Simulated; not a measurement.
Species: Mt19+. Configuration: [Hg] 5f(5/2: 6, 7/2: 2) 6p(1/2: 2, 3/2: 0) (not the ground configuration).

Calculated with a radial shooting solver on a logarithmic mesh with Libxc functionals: Dirac Kohn-Sham, PBE, spin-unpolarised, spherical densities, finite nucleus; Fermi nuclear charge, rms radius 6.02 fm (estimated from 0.836 A^(1/3) + 0.57 fm).

Energy parts (eV):
part                       energy
total                 -1192617.61
kinetic                1653988.93
electron-nucleus      -3220119.12
Hartree                 391135.68
exchange-correlation    -17623.11

Orbitals (lengths in bohr, moments of r in powers of bohr):
orbital  occ.  eigenvalue (eV)      <r^2>  small-component weight
1s1/2       2        -178201.7  0.0001552                1.92e-01
2s1/2       2        -36057.82   0.002214                4.70e-02
2p1/2       2        -35103.83   0.001442                4.76e-02
2p3/2       4        -25808.31   0.002591                3.67e-02
3s1/2       2        -9888.812    0.01456                1.65e-02
3p1/2       2        -9424.376    0.01276                1.66e-02
3p3/2       4        -7190.879    0.01872                1.33e-02
3d3/2       4        -6460.579    0.01374                1.32e-02
3d5/2       6        -6065.698    0.01527                1.25e-02
4s1/2       2        -3071.288    0.06553                6.39e-03
4p1/2       2        -2846.061    0.06373                6.31e-03
4p3/2       4        -2215.266    0.08794                5.06e-03
4d3/2       4        -1863.342    0.08384                4.83e-03
4d5/2       6        -1758.298    0.09080                4.57e-03
4f5/2       6        -1296.383    0.07840                4.22e-03
4f7/2       8        -1265.742    0.08146                4.11e-03
5s1/2       2        -1068.536     0.2528                2.41e-03
5p1/2       2        -968.8915     0.2626                2.31e-03
5p3/2       4        -787.3819     0.3539                1.83e-03
5d3/2       4        -639.8474     0.3942                1.62e-03
5d5/2       6        -612.4879     0.4238                1.53e-03
5f5/2       6        -435.5417     0.5267                1.19e-03
5f7/2       2        -429.2006     0.5433                1.16e-03
6s1/2       2        -468.8846     0.8948                8.86e-04
6p1/2       2        -428.5362     0.9713                8.26e-04
6p3/2       0        -374.1975      1.251                6.82e-04

The highest occupied level is 6p1/2 at -428.54 eV. The density falls to 0.001 e/bohr^3 at r = 1.92 bohr. Summed over all electrons, <r^2> = 17.45 bohr^2, which gives a Langevin (diamagnetic) susceptibility term of -13.8 x 10^-6 cm^3/mol.

Cost: the calculation behind this took 0.28 s of wall time on one thread (processor not recorded).
